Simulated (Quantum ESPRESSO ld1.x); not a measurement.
All-electron atom: Cf V in [Rn] 5f8 (the NIST ground configuration). Method: Dirac Kohn-Sham, revPBE, spin-unpolarised, spherical densities, point nucleus; open shells fill j = l - 1/2 first; computed with ld1.x of Quantum ESPRESSO 7.5.

Spin-orbit splittings of the eigenvalues, e(l+1/2) - e(l-1/2), with zeta = 2 splitting/(2l+1) and mean radii in bohr:

shell,occ.,splitting (eV),zeta (eV),<r> j=l-1/2,<r> j=l+1/2
2p,6,5273,3515,0.04099,0.05209
3p,6,1235,823.5,0.1249,0.1448
3d,10,240.5,96.22,0.1244,0.1301
4p,6,332.3,221.5,0.2858,0.3239
4d,10,59.53,23.81,0.3182,0.3293
4f,14,16.32,4.662,0.3131,0.3184
5p,6,84.52,56.35,0.6085,0.6885
5d,10,12.62,5.048,0.7551,0.7823
5f,8,1.840,0.5256,1.072,1.098
6p,6,14.83,9.884,1.398,1.613

The calculation behind this took 0.87 s on one thread (processor not recorded).
